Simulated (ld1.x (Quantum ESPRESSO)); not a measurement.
**U (Z = 92): variants of one PAW potential**

Base potential:

```json
{
  "Element": "U",
  "Generator": "ld1.x (Quantum ESPRESSO) 7.5",
  "Type": "PAW",
  "Functional": "PW91",
  "Relativity": "non-relativistic",
  "Frozen core": "[Xe] 4f14 5d10",
  "Valence charge": "14",
  "Reference configuration": "5f3 6s2 6p6 6d1 7s0 7p0 (charge +2)",
  "Partial waves": "6s (bound): rcut 2.25, rcutus 2.95 bohr; 7s (bound, empty): rcut 2.25, rcutus 2.95 bohr; 6p (bound): rcut 2.40, rcutus 2.90 bohr; 7p (bound, empty): rcut 2.40, rcutus 2.90 bohr; 6d (bound): rcut 2.70, rcutus 3.55 bohr; 6d channel at -0.3 Ry: rcut 2.70, rcutus 3.55 bohr; 5f (bound): rcut 0.75, rcutus 1.00 bohr; 5f channel at 1.6 Ry: rcut 0.75, rcutus 1.00 bohr",
  "Local potential": "all-electron potential smoothed inside 2.05 bohr (lloc = -1)",
  "Core correction": "a·sin(br)/r model core, default radius (ld1.x builds one for every PAW set, though the input has nlcc=.false.)",
  "Augmentation charge": "PSQ, inside the norm-conserving radii"
}
```

Cutoffs, loose and tight: the cutoffs (Ry, on a coarse ladder) from which the occupation-weighted sum of valence levels, in a spherical-Bessel basis at the reference potential, stays within 10 and 1 mRy of its value at 400 Ry. They do not see the model core or the augmentation charge, which bear on the density cutoff. Test errors are all-electron minus pseudo excitation energies from the reference, over the configurations 5f3 6s2 6p6 6d1 7s2 7p0; 5f3 6s2 6p6 6d1 7s1 7p0; 5f3 6s2 6p6 6d0 7s0 7p0; 5f4 6s2 6p6 6d1 7s0 7p0; 5f3 6s2 6p6 6d0 7s2 7p1; 5f3 6s2 6p6 6d2 7s1 7p0; 5f3 6s2 6p6 6d2 7s0 7p0. A dash means not determined; rows that change the core or the reference have their own tests. The largest error is taken over the tests solved by every variant that gives reliable tests at all: 5f3 6s2 6p6 6d0 7s0 7p0; 5f3 6s2 6p6 6d0 7s2 7p1; 5f3 6s2 6p6 6d1 7s1 7p0; 5f3 6s2 6p6 6d1 7s2 7p0; 5f3 6s2 6p6 6d2 7s0 7p0; 5f3 6s2 6p6 6d2 7s1 7p0.

A true bound ghost makes a file unfit for plane-wave use even where its test errors are small: the radial tests pick states by their node count and pass the ghost by. Where a test does run into it, the solver fails or the error is huge.

Cutoffs are not given where the Bessel-basis levels miss the radial ones by over 6 mRy, ghosts where they miss by over 20 mRy; a channel whose overlap is not positive is not tested.

A file whose overlap is not positive is unfit for use, and its test errors describe a broken file.

```csv
change,outcome,bound ghosts,largest test error (meV)
base,"generated, overlap not positive","s (p, d not tested, overlap not positive)",+18
"waves 6s (bound): rcut 2.25, rcutus 3.88 bohr; 7s (bound): rcut 2.25, rcutus 3.88 bohr",failed: new_paw_hamiltonian: negative rho,–,–
reference 5f3 6s2 6p6 6d1 7s1.5 7p0,failed: new_paw_hamiltonian: negative rho,–,–
functional LDA (PZ),failed: new_paw_hamiltonian: negative rho,–,–
"waves 5f (bound): rcut 0.75, rcutus 0.92 bohr; 5f channel at 1.6 Ry: rcut 0.75, rcutus 0.92 bohr","generated, overlap not positive","s (p, d not tested, overlap not positive)",+18
```

Problem. What comes out with this change to the base: waves 6p (bound): rcut 2.40, rcutus 2.68 bohr; 7p (bound): rcut 2.40, rcutus 2.68 bohr?

Solution. outcome: generated, overlap not positive; bound ghosts: s (d not tested, overlap not positive); largest test error (meV): +16. A file whose overlap is not positive is unfit for use, and its test errors describe a broken file.

Problem. What comes out with this change to the base: local potential all-electron potential smoothed inside 1.00 bohr (lloc = -1)?

Solution. outcome: generated, overlap not positive; bound ghosts: not determined (overlap not positive); largest test error (meV): -18. A file whose overlap is not positive is unfit for use, and its test errors describe a broken file.

Cost: 7 timed runs behind this (3 unconverged or failed) lasted 0.12 to 8.2 s of wall time each (median 6.1 s), on one thread (processor not recorded).
